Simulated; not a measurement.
A set of 12 reactions (ligand exchange), with CCSD(T)/CBS values in kJ/mol:

```tsv
reaction	ΔE
`CS[Si](O)(O)F` + HCl → `O[Si](O)(F)Cl` + CH₃SH	-39.4
`FC(F)(F)OB(Cl)Cl` + H–F → `FB(Cl)OC(F)(F)F` + HCl	-56.8
`Cl[SiH2]C[SiH2]Cl` + `CNC(C)C` → `CC(C)N(C)[SiH2]Cl` + `C[SiH2]Cl`	-59.1
`[SeH][SiH]1CO1` + `[AsH3]` → `[AsH2][SiH]1CO1` + H₂Se	38.5
`CB[NH][GaH2]` + H–F → `CBF` + `[NH2][GaH2]`	-21.3
`OC(Cl)[SiH2]S` + NH₃ → `N[SiH2]C(O)Cl` + H₂S	9.3
`C[N](C)[Ga]([Cl])[N](C)C` + `CNC` → `C[N](C)[Ga]([N](C)C)[N](C)C` + HCl	98.7
`FC(F)(F)OB(Cl)Cl` + CH₃SH → `CSB(Cl)Cl` + `OC(F)(F)F`	15.8
`CO[SiH2]N[SiH3]` + `NC([SiH3])S` → `NC([SiH3])S[SiH3]` + `CO[SiH2]N`	-7.3
`C[O][Ga]([OH])[Cl]` + H₂S → `C[O][Ga]([SH])[Cl]` + H₂O	-40.4
`C[CH2][In]([NH2])[NH2]` + H₂S → `C[CH2][In]([NH2])[SH]` + NH₃	-88.7
`CNC[SiH3]` + `[NH2][GaH][SiH3]` → `[SiH3][NH][GaH][SiH3]` + `CNC`	-67.1
```

Gas-phase electronic energies from the program, PBE0-D4/def2-TZVP geometries. CBS: MP2 limit from def2 TZ/QZ plus the TZ coupled-cluster correction, frozen cores. This one scheme is used for every species. DFT in def2-TZVPP. B3LYP here is the variant with VWN-RPA as its local correlation; programs differ in this. def2 core potentials past Kr. For As, Ga, In, Se outer-core shells are correlated without core-valence functions, which leaves a few kJ/mol of doubt a bond. Scalar relativity is left out up to krypton. One conformer a species, not always the lowest.

Task: Give the mean, mean absolute and largest difference (level minus CCSD(T)/CBS, kJ/mol) for: PBE-D4, PBE0-D4, B3LYP-D4, ωB97X-V, ωB97M-V, B2PLYP, r2SCAN, PBE0, B3LYP, MP2/def2-TZVPP, CCSD/def2-TZVPP, CCSD(T)/def2-TZVPP, HF/def2-QZVPP, SCS-MP2/def2-QZVPP. (An estimate is asked.)

Result: The calculation gave: 
| level | mean | mean absolute | largest |
| --- | --- | --- | --- |
| PBE-D4 | -0.9 | 6.2 | -14.9 |
| PBE0-D4 | -0.8 | 4.7 | -8.9 |
| B3LYP-D4 | -1.7 | 3.3 | -7.0 |
| ωB97X-V | 0.1 | 3.5 | -10.0 |
| ωB97M-V | -0.3 | 3.2 | -7.9 |
| B2PLYP | -0.7 | 4.5 | -11.2 |
| r2SCAN | -1.6 | 4.9 | -12.9 |
| PBE0 | -0.3 | 5.9 | 16.0 |
| B3LYP | -0.9 | 7.0 | 17.8 |
| MP2/def2-TZVPP | -0.3 | 2.6 | -4.6 |
| CCSD/def2-TZVPP | 0.0 | 4.2 | -9.5 |
| CCSD(T)/def2-TZVPP | -0.1 | 2.5 | 6.7 |
| HF/def2-QZVPP | -0.5 | 16.3 | 32.7 |
| SCS-MP2/def2-QZVPP | 0.1 | 2.8 | 6.4 |

The largest T1 diagnostic in the set is 0.015, for `[NH2][GaH][SiH3]` (customary mark 0.02).

CCSD(T)/CBS is a level of theory with its own doubt, and the functionals carry their triple-zeta basis error, so these figures describe this set and don't rank the functionals.

Wall-clock times of runs on species here (2 to 28 atoms): PBE-D4/def2-TZVPP single point (39 runs), 0.2 to 11 s each on 2 to 4 threads, plus one NVIDIA H100 GPU for 5 of the runs; B97M-V/def2-TZVPP single point (30 runs), 0.45 to 21 s each on 2 to 4 threads, plus one NVIDIA H100 GPU for 3 of the runs; MP2/def2-QZVPP single point (27 runs), 2.5 to 63 s each on 2 to 4 threads, plus one NVIDIA H100 GPU for 8 of the runs; PBE0-D4/def2-TZVP vibrational analysis (27 runs), 0.8 s to 5 min each on 2 to 4 threads, plus one NVIDIA H100 GPU for 2 of the runs. They ran on various AMD EPYC, Arm Neoverse and Intel Xeon processors (where recorded). Some hosts and some GPUs were shared, so the times are rough. The program was a development build.
